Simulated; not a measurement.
Reactions of C$_{2}$H$_{7}$BFNO (`CNBOCF`).

Isolated molecules relaxed with PBE0-D4/def2-TZVP; ΔE leaves out vibrations. CCSD(T)/CBS is the MP2 limit (def2-TZVPP, def2-QZVPP) plus CCSD(T) − MP2 in def2-TZVPP, frozen cores. This one scheme is used for every species. Functionals use def2-TZVPP. Elements past krypton have def2 core potentials. For Ge, In outer-core shells are correlated without core-valence functions, which leaves a few kJ/mol of doubt a bond. Scalar relativity is left out up to krypton. One conformer a species, not always the lowest.

| reaction | ωB97M-V (kJ/mol) | r2SCAN-D4 (kJ/mol) | CCSD(T)/CBS(def2) (kJ/mol) |
| --- | --- | --- | --- |
| `CNBOCF` + `C=C[CH2][GeH3]` → `CN[BH][GeH3]` + `C=CCOCF` | 174 | 173 | 173 |
| `CNBOCF` + `[NH2][InH2]` → `C[NH][InH2]` + `NBOCF` | 5 | 3 | 4 |
| `CNBOCF` + NH₃ → `CNBN` + `OCF` | 21 | 21 | 23 |
| `CNBOCF` + `[SiH3][O][GeH2][SiH3]` → `FCOBO[SiH3]` + `C[NH][GeH2][SiH3]` | 25 | 25 | 22 |
| `CNBOCF` + `C=C(O)[SiH3]` → `CNB[SiH3]` + `C=C(O)OCF` | 154 | 146 | 157 |
| `CNBOCF` + H₂S → `FCS` + `CNBO` | -7 | -8 | -8 |
| `CNBOCF` + `CB[SiH2]S` → `FCOB[SiH2]S` + `CBNC` | -17 | -16 | -19 |
| `CNBOCF` + `C=C(N)[SiH3]` → `FCOB[SiH3]` + `C=C(N)NC` | 171 | 166 | 171 |
| `CNBOCF` + `C[O][GeH]([OH])[F]` → `C[O][GeH]([F])[O]C` + `NBOCF` | 19 | 18 | 20 |

Largest T1 diagnostic: 0.016, for `C[NH][InH2]`.

Wall times of runs on species here: CCSD(T)/def2-TZVPP single point (27 runs), 0.3 s to 9.9 min each. They ran on 2 to 4 threads of various AMD EPYC, Arm Neoverse and Intel Xeon processors (where recorded), plus one NVIDIA H100 GPU for 3 of the runs. Some shared hosts and GPUs; development build.
